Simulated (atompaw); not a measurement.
## Building the PAW (atompaw) potential for europium (Eu) (PBE, scalar-relativistic).

atompaw 4.2.0.5 was run on this input:

```
Eu 63
GGA-PBE scalarrelativistic loggrid 2001 logderivrange -6 5 276
6 6 5 4 0 0
6 0 1
6 1 0
5 2 0
4 3 7
0 0 0
c
c
c
c
v
v
c
c
c
v
v
c
c
v
v
3
3.00 2.75 2.15 2.50
n
n
y
3.3
n
y
0.55
n
custom rrkj vanderbiltortho sinc
bessel
1.65
3.00
2.05
3.00
3.00
3.00
1.15
1.15
PWSCFOUT
UPFDX 0.0125d0 UPFXMIN -7.d0 UPFZMESH 63.d0
END
```

Command:

```bash
atompaw < Eu.input > Eu.log
```

Output (summary file):

```
[... start of the log left out ...]
         rc =    3.0130849334651644
        irc =         1516
   rc_shape =    2.7595557506941684
    rc_vloc =    2.1633700795424211
    rc_core =    2.5103281811220857
   Vloc: truncated form - Vps(r)=A.sin(qr)/r for r<rc
   Projector type: RRKJ pseudization + Vanderbilt ortho.
   Sinc^2 compensation charge shape zeroed at   2.7596E+00

 Number of basis functions     8
 No.   n  nodes  l      Energy         Cp coeff         Occ
  1    5    4    0   -0.3742094E+01 -0.7477740E+00  0.2000000E+01
  2    6    5    0   -0.6267190E+00  0.5184466E+01  0.1000000E+01
  3    5    3    1   -0.2205439E+01 -0.8715010E+00  0.6000000E+01
  4    6    4    1   -0.3924401E+00 -0.3136795E+01  0.0000000E+00
  5    5    2    2   -0.5238836E+00  0.9166118E+02  0.0000000E+00
  6  999    3    2    0.3300000E+01 -0.1643371E+02  0.0000000E+00
  7    4    0    3   -0.6542282E+00 -0.2067085E+01  0.7000000E+01
  8  999    1    3    0.5500000E+00 -0.1172518E+02  0.0000000E+00

 Eigenvalues of overlap operator (in the basis of projectors):
    1       -5.19845555E-02
    2        2.67001181E-01
    3        1.33497774E+00
    4        2.36524755E+00
    5        2.03906843E+01
    6        3.05221084E+01
    7        1.67779053E+02
    8        4.51174936E+03

The overlap operator has at least one negative eigenvalue!
It might be not positive definite...
Program is stopping.
This probably means that your projectors are too similar
or that your PAW basis is incomplete.
Advice: try to change your input parameters (f.i. : reference energies).
```

The run stopped because the overlap operator built from these waves and projectors is not positive definite.

The run took about 18 s on one core of a shared server CPU.
